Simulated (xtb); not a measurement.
Here is a job for xtb.
```
$ xtb mol.xyz --gfn 2 --chrg -1 --opt vtight --json

# file mol.xyz
5

O      0.89074231    -0.61705220     0.10381262
C     -0.46937775     0.00087026     0.01303284
O     -0.41039723     1.27110947     0.05283196
O     -1.44300766    -0.76195189    -0.10705936
H      1.48946071     0.09735170     0.11696090
```

### Question
What is the computed total energy at the end of the optimisation (xtb with GFN2-xTB)?

### Answer
-15.1049 Eh

### Question
What is the computed HOMO-LUMO gap (GFN2-xTB)?

### Answer
6.41 eV
